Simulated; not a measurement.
A set of 12 reactions (group exchange), with CCSD(T)/CBS values in kJ/mol:

```
                                                                      reaction      ΔE
                            `B[Si](C)(N)O` + `FCCl` → `BC(F)Cl` + `C[SiH](N)O`   -39.9
`[AlH2][SiH2][O][AlH][SiH3]` + `FCF` → `F[CH](F)[AlH][SiH3]` + `O[SiH2][AlH2]`   248.5
                      `C[O][SnH]([F])[O]C` + `C=C` → `C[O][SnH2][F]` + `C=COC`    72.5
                `F[SiH]1[SiH2][SiH2]1` + CH₃OH → `OC[SiH]1[SiH2][SiH2]1` + H–F   121.9
                             `O=CSB[SiH3]` + `C=CCO` → `OCB[SiH3]` + `C=CSC=O`    97.9
     `C[N](C)[Mo]([OH])(=[S])=[S]` + CH₄ → `[CH3][Mo]([OH])(=[S])=[S]` + `CNC`   103.3
                               `FC[SiH](F)Cl` + `C#C` → `C#CC[SiH](F)Cl` + H–F  -101.4
                    `[OH][SnH]([Br])[Br]` + CH₄ → `[CH3][SnH]([OH])[Br]` + HBr   114.4
        `[SiH3]S[SiH2]S` + `F[CH2][SnH3]` → `F[CH]([SiH3])[SnH3]` + `S[SiH2]S`    74.1
                         `C[CH](O)[SnH3]` + SiH₄ → `O[CH]([SiH3])[SnH3]` + CH₄   -29.6
                     `B[SiH2]C(B)F` + `NC[SiH3]` → `B[SiH2]CN` + `BC(F)[SiH3]`     5.8
                  `C[N](C)[Mg][F]` + `C/C=C/O` → `C[N](C)[Mg][OH]` + `C/C=C\F`    68.7
```

Computed with an electronic-structure code on PBE0-D4/def2-TZVP structures; ΔE is electronic, products minus reactants. CCSD(T)/CBS is the MP2 limit (def2-TZVPP, def2-QZVPP) plus CCSD(T) − MP2 in def2-TZVPP, frozen cores. This one scheme is used for every species. Double bonds are as drawn, so ΔE can hold a change between cis and trans. DFT in def2-TZVPP. B3LYP here is the variant with VWN-RPA as its local correlation; programs differ in this. Elements past krypton have def2 core potentials. For Br, Mg, Mo, Sn outer-core shells are correlated without core-valence functions, which leaves a few kJ/mol of doubt a bond. Scalar relativity is left out up to krypton. Each species was taken in one conformer, which may not be the lowest. Close contacts that the SMILES don't draw, and that count in the energies: Cl···B 2.15 Å in `BC(F)Cl`; H···Al 1.82 Å in `[AlH2][SiH2][O][AlH][SiH3]`; Al···F 1.99 Å in `F[CH](F)[AlH][SiH3]`; F···B 1.87 Å in `B[SiH2]C(B)F`.

Question: Give the mean, mean absolute and largest difference (level minus CCSD(T)/CBS, kJ/mol) for: PBE-D4, r2SCAN-D4, B3LYP-D4, ωB97X-V, ωB97M-V, PBE, r2SCAN, B3LYP, HF/def2-TZVPP, MP2/def2-TZVPP, SCS-MP2/def2-TZVPP, CCSD(T)/def2-TZVPP, MP2/CBS(def2), CCSD/CBS(def2). (Estimate.)

Answer: the program gave:
```csv
level,mean,mean absolute,largest
PBE-D4,-1.8,6.9,-24.1
r2SCAN-D4,0.2,7.3,-18.5
B3LYP-D4,-0.6,5.4,-14.2
ωB97X-V,-1.0,5.3,-15.3
ωB97M-V,-1.7,5.3,-15.4
PBE,-2.9,7.2,-25.2
r2SCAN,-0.1,7.2,-19.1
B3LYP,-2.6,10.0,-29.3
HF/def2-TZVPP,-1.6,18.4,-37.8
MP2/def2-TZVPP,1.3,6.6,22.7
SCS-MP2/def2-TZVPP,1.1,3.3,11.6
CCSD(T)/def2-TZVPP,-0.4,2.7,-8.2
MP2/CBS(def2),1.7,6.4,21.8
CCSD/CBS(def2),-1.0,3.5,-12.1
```

The largest T1 diagnostic in the set is 0.025, for `[CH3][Mo]([OH])(=[S])=[S]` (customary mark 0.02).

CCSD(T)/CBS is a level of theory with its own doubt, and the functionals carry their triple-zeta basis error, so these figures describe this set and don't rank the functionals.

Wall-clock times of runs on species here (2 to 14 atoms): PBE-D4/def2-TZVPP single point (45 runs), 0.2 to 14 s each on 2 to 4 threads, plus one NVIDIA H100 GPU for 2 of the runs; B3LYP-D4/def2-TZVPP single point (45 runs), 0.25 to 23 s each on 2 to 4 threads, plus one NVIDIA H100 GPU for 2 of the runs; wB97X-V/def2-TZVPP single point (45 runs), 0.4 to 32 s each on 2 to 4 threads, plus one NVIDIA H100 GPU for 2 of the runs; CCSD(T)/def2-QZVPP single point (9 runs), 0.75 to 87 s each on 2 to 4 threads, plus one NVIDIA H100 GPU for one of the runs; PBE0-D4/def2-TZVP relaxation (44 runs), 0.76 s to 3.7 min each on 2 to 4 threads, plus one NVIDIA H100 GPU for 2 of the runs; PBE0-D4/def2-TZVP vibrational analysis (35 runs), 1.2 s to 11 min each on 2 to 4 threads, plus one NVIDIA H100 GPU for one of the runs. They ran on various AMD EPYC, Arm Neoverse and Intel Xeon processors (where recorded). Some hosts and some GPUs were shared, so the times are rough. The program was a development build.
